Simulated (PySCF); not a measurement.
## Ds⁷⁰⁺: ionisation energy

Ds⁷⁰⁺ [Kr] 4d4 (5D) → Ds⁷¹⁺ [Kr] 4d3 (4F), as a difference of total energies. Calculation: PySCF 2.14, in an even-tempered Gaussian basis (17 s from 13 bohr⁻², ratio 2.5; 14 p from 17 bohr⁻², ratio 2.5; 8 d from 17 bohr⁻², ratio 2.5; 4 f from 70 bohr⁻², ratio 2.7; 3 g from 100 bohr⁻², ratio 2.7); the spin-free X2C one-electron Hamiltonian (Gaussian nucleus). Correlated levels: outer shells: [Ar] 3d10 frozen; virtual orbitals above 40 to 60 times the deepest correlated orbital energy dropped. The calculations carry no spin-orbit coupling.

```
            method  ionisation energy (eV)
               UHF                  5225.8
               LDA                  5226.8
               PBE                  5226.7
            r2SCAN                  5226.6
              PW91                  5227.0
             B3LYP                  5226.9
MP2 (outer shells)                  5225.8
```

Question: Estimate what PBE0 gives.

Answer: 5227.0 eV, closest to PW91 among the rows shown.

Question: Estimate what SCS-MP2 (outer shells) gives.

Answer: 5225.6 eV, closest to MP2 (outer shells) among the rows shown.

Spin-orbit coupling is strong in these open shells (close to jj coupling). The scalar numbers leave it out and a first-order estimate fails, so it can dominate the gap to the real levels.

Breit and QED terms and the two-electron picture change are absent.

For comparison: 5300 ± 60 eV (theoretical estimate listed by NIST; NIST Atomic Spectra Database, ionization energies).
